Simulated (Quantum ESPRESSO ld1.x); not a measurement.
Results of a calculation; reference values are marked as such.
Q: The table gives one normalised radial function P(r) = r R(r) of Fm54+ in [Kr] 4d10 (r in bohr). Level of theory: scalar-relativistic Kohn-Sham, LDA (Slater exchange, Perdew-Wang correlation), spin-polarised, spherical densities, point nucleus (ld1.x of Quantum ESPRESSO 7.5).

r,P
0.0007193,0.3452
0.0009072,0.3943
0.001153,0.4493
0.001466,0.5069
0.001864,0.5646
0.002369,0.6183
0.002988,0.6603
0.003798,0.6849
0.004829,0.6785
0.006139,0.6264
0.007741,0.5175
0.009841,0.3307
0.01251,0.0634
0.0159,-0.2709
0.02022,-0.6263
0.0255,-0.9076
0.03241,-1.0117
0.04121,-0.7981
0.05238,-0.2130
0.06606,0.5861
0.08398,1.2958
0.1068,1.3895
0.1357,0.5682
0.1725,-0.8767
0.2176,-2.0562
0.2766,-2.2998
0.3516,-1.6025
0.447,-0.7079
0.5637,-0.1970
0.7166,-0.0285
0.911,-0.0019

Which n and l does it have? It may be an empty orbital.

A: n = 4, l = 0: the number of nodes gives n - l - 1 = 3, the rise at small r (about r^(l+1), flatter next to the nucleus through relativity) gives l, and the extent must fit the shell. The curve is that of 4s. 4s: eigenvalue -4369.3 eV, 3 radial nodes at r = 0.0131, 0.0559, 0.150 bohr, <r> = 0.264 bohr, 90 % of the charge inside 0.374 bohr.

The run behind this took 1.5 s on one thread (processor not recorded).
